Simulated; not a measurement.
## Ligand exchange: KNH2 + C4H10S → KSH + C4H11N

Species: KNH2 `[NH2][K]`, singlet; C4H10S `CC(C)CS`, singlet; KSH `[SH][K]`, singlet; C4H11N (isobutylamine) `CC(C)CN`, singlet. The partners trade NH2 for SH: K–NH2 and C–SH bonds give way to K–SH and C–NH2.

Shapes, held fixed at every level: PBE0-D4/def2-TZVP. Flexible molecules stand in one conformer, not always the lowest. Programs: an electronic-structure code. Electronic energies: no zero-point or thermal term.

Task: Estimate ΔE of this reaction.

Result: The highest level, CCSD(T)/def2-TZVPP, gives ΔE = -131.0 kJ/mol; the levels span -160.5 to -124.5. The column of differences is taken from that level and isn't an error. No measured value is set beside it here. Correlated rows may include outer-core shells of K, which these sets cover unevenly.

| level | kind | ΔE (kJ/mol) | less CCSD(T)/def2-TZVPP |
| --- | --- | --- | --- |
| HF/def2-TZVPP | Hartree–Fock | -160.5 | -29.5 |
| PBE-D4/def2-TZVPP | GGA | -124.8 | +6.2 |
| r2SCAN-D4/def2-TZVPP | meta-GGA | -131.2 | -0.2 |
| B3LYP-D4/def2-TZVPP | global hybrid | -128.7 | +2.3 |
| PBE0-D4/def2-TZVPP | global hybrid | -135.0 | -4.0 |
| wB97X-V/def2-TZVPP | range-separated hybrid | -133.0 | -2.0 |
| MP2/def2-TZVPP | perturbation theory | -124.5 | +6.5 |
| CCSD(T)/def2-TZVPP | coupled cluster or CI | -131.0 | 0.0 |

Time and hardware: 27 timed runs behind this (inputs of 3 to 16 atoms) needed 1.1 s to 16 min of wall time each (median 4 s), on 2 to 4 threads of AMD EPYC 7R13 or Arm Neoverse V1 (where recorded). Some hosts were shared with other jobs. The program was a development build.
